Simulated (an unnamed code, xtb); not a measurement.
**Relative energy of two structures of C2H8CaSi**

Structure X is a singlet given by its coordinates and structure Y is a singlet given by its coordinates. Both are isolated molecules in the gas phase, relaxed with B3LYP/6-31G*.

X (Å):

| atom | x (Å) | y (Å) | z (Å) |
| --- | --- | --- | --- |
| C | -0.6564 | -1.6662 | 0.9283 |
| C | -0.3454 | 0.4757 | -1.3090 |
| Ca | 0.9084 | 0.7368 | 0.7353 |
| Si | -1.1620 | -1.1217 | -0.8760 |
| H | 0.4195 | -1.8926 | 1.0507 |
| H | -1.1647 | -2.6051 | 1.1778 |
| H | -0.9692 | -0.9603 | 1.7203 |
| H | -0.7413 | -2.2962 | -1.7003 |
| H | -2.6559 | -1.1095 | -0.8014 |
| H | 0.2461 | 0.3875 | -2.2299 |
| H | -1.0831 | 1.2738 | -1.4712 |
| H | 2.1200 | 2.1001 | 1.6414 |

Close contacts (Å): C1–Ca3 2.87, C1–Si4 1.95, C2–Ca3 2.41, C2–Si4 1.85, Ca3–Si4 3.22, C1–H5 1.11, C1–H6 1.10, C1–H7 1.11, C2–H10 1.10, C2–H11 1.10, Ca3–H12 2.04, Si4–H8 1.50, Si4–H9 1.50.

Y (Å):

```xyz
12

C     2.8740    0.5994   -1.7711
C    -1.0587   -0.8513   -0.5205
Ca    1.3653   -0.6478   -0.4100
Si   -1.2145   -0.5785    1.2883
H     2.3105    1.2713   -2.4418
H     3.5088   -0.0116   -2.4360
H     3.5715    1.2501   -1.2162
H    -1.4203    0.0056   -1.1084
H    -1.6060   -1.7430   -0.8459
H     0.1956   -0.1218    1.7537
H    -1.3980   -1.8358    2.0733
H    -2.0804    0.4815    1.8896
```

Close contacts (Å): C1–Ca3 2.38, C2–Ca3 2.44, C2–Si4 1.84, Ca3–Si4 3.09, C1–H5 1.10, C1–H6 1.10, C1–H7 1.10, C2–H8 1.10, C2–H9 1.10, Ca3–H10 2.52, Si4–H10 1.55, Si4–H11 1.49, Si4–H12 1.49.

Question: Estimate which is lower in electronic energy at CCSD(T)/def2-SVP + ΔMP2/def2-TZVPP, and by roughly how much.

Answer: The CCSD(T)/def2-SVP + ΔMP2/def2-TZVPP calculation puts structure X lower, by 3.5 kcal/mol.

How the difference moves with the method:

```
                             level      geometry  E(Y) − E(X) (kcal/mol)  departure from the last row (kcal/mol)  job, with rough time for the two
                      B3LYP/6-31G*  B3LYP/6-31G*                      +3.4                                    −0.1             optimisation, 2.3 min
                       HF/def2-SVP  B3LYP/6-31G*                      +5.6                                    +2.2           part of the CCSD(T) run
                      MP2/def2-SVP  B3LYP/6-31G*                      +5.4                                    +1.9           part of the CCSD(T) run
                  CCSD(T)/def2-SVP  B3LYP/6-31G*                      +5.3                                    +1.8                      single point
CCSD(T)/def2-SVP + ΔMP2/def2-TZVPP  B3LYP/6-31G*                      +3.5                                                        single point, 34 s
```

The levels shown agree on the order. The largest departure from CCSD(T)/def2-SVP + ΔMP2/def2-TZVPP is that of HF/def2-SVP, 2.2 kcal/mol. A small imaginary or near-zero mode remains, so no thermal terms are given. Levels run at GFN2-xTB geometries aren't shown. The last row adds to CCSD(T) the change of the MP2 difference between the two basis sets, here −1.8 kcal/mol.

The correlated steps freeze 12 core orbitals; the last core shell of Ca is correlated, in a basis made for valence electrons. Codes used: unnamed code; the last row on 2 threads of Arm Neoverse V2 on a shared host.

Timing: 12 timed runs behind this (inputs of 12 atoms), on 2 threads of Arm Neoverse V2. The machines were shared, so the times are rough. The unnamed code was a development build.
